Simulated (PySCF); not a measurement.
## What settings do to a single point of Pb2OF2

The sound run of Pb2OF2 (singlet) uses PySCF 2.14.0, RKS BP86, Pb def2-SVP with ECP60, O def2-SVP, F def2-SVP; non-relativistic Hamiltonian with scalar-relativistic core potentials where named; density fitting; no spin-orbit coupling, grid (50, 194), threshold 1e-8 Eh and 55 cycles, at the relaxed geometry:

```xyz
5

Pb    0.6332    0.0111    2.0396
Pb    0.6332    0.0111   -2.0396
O     1.2012    0.0211    0.0000
F    -1.4449   -0.0254    1.8633
F    -1.4449   -0.0254   -1.8633
```

There Pb1 has a Mulliken charge of 0.73 e and the dipole about the centre of mass is 5.12 D. Each run below changes one thing and starts from free metal ions and neutral atoms unless it says otherwise; with 55 cycles, smearing, a level shift and second-order steps follow where DIIS fails, and their cycles count. Energy shifts count from the sound run.

```
                change        outcome  cycles  energy shift (eV)  largest force component (eV/Å)  charge on Pb1 (e)  dipole about the centre of mass (D)
       threshold 1e-06      converged      14             0.0000                            0.00               0.73                                 5.12
         cycle limit 3  not converged       3                  –                               –                  –                                    –
all coordinates × 1.12      converged      17               1.56                            2.81               0.72                                 6.85
```

(1) How does the run with this change end: start from the bare core Hamiltonian, limit 95 cycles?

Forces carry noise of the integration grid, about 0.01 to 0.03 eV/Å.

A frequency check found unstable modes (1, the lowest at -48 cm⁻¹), so the relaxed geometry is probably a saddle point.

Results:

(1) outcome converged, cycles 15, energy shift (eV) 0.0000, largest force component (eV/Å) 0.00, charge on Pb1 (e) 0.73, dipole about the centre of mass (D) 5.12.

Time and hardware: 5 timed runs behind this (inputs of 5 atoms; 1 unconverged or failed) lasted 1.3 s to 3 min of wall time each (median 7.4 s), on 2 threads of Arm Neoverse N1. The hosts were shared, so the times are rough.
